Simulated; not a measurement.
Reaction (cleavage of the B–Si bond): `CN[SiH2]BN` + CH₃NH₂ → `CNBN` + `CN[SiH3]`

Program: an electronic-structure code. Geometries: PBE0-D4/def2-TZVP. ΔE: electronic, gas phase. CBS: MP2 limit from def2 TZ/QZ plus the TZ coupled-cluster correction, frozen cores. One conformer a species, not always the lowest.

```json
{"level": "HF/def2-SVP", "ΔE (kcal/mol)": "-32.4"}
{"level": "SCS-MP2/def2-TZVPP", "ΔE (kcal/mol)": "-28.3"}
```

Question: What does CCSD(T)/CBS give? (Best estimate.)

Answer: Computed: -26.8 kcal/mol. The listed levels differ from it by -5.6, -1.5 kcal/mol.

Largest T1 diagnostic among the species: 0.012.

The D4 term adds +0.8 kcal/mol with B3LYP and +0.5 kcal/mol with PBE0; it sums over pairs of atoms, weighted by their polarisabilities, and B3LYP, whose exchange is more repulsive, gets the larger term. From PBE to PBE0 (25 % exact exchange), in def2-TZVPP and without D4, ΔE moves by −1.2 kcal/mol.

CCSD(T)/CBS has its own doubt, a few kJ/mol and more with outer-core shells, so smaller differences from it don't rank the levels.

B3LYP here is the variant with VWN-RPA as its local correlation; programs differ in this.

Wall-clock times of runs on species here (7 to 14 atoms): PBE0-D4/def2-TZVPP single point (4 runs), 1.1 to 5.5 s each; PBE0-D4/def2-TZVP vibrational analysis (4 runs), 25 s to 2.8 min each. They ran on 2 to 4 threads of Arm Neoverse V1 or Intel Xeon Platinum 8488C (where recorded). Some hosts were shared, and the program was a development build.
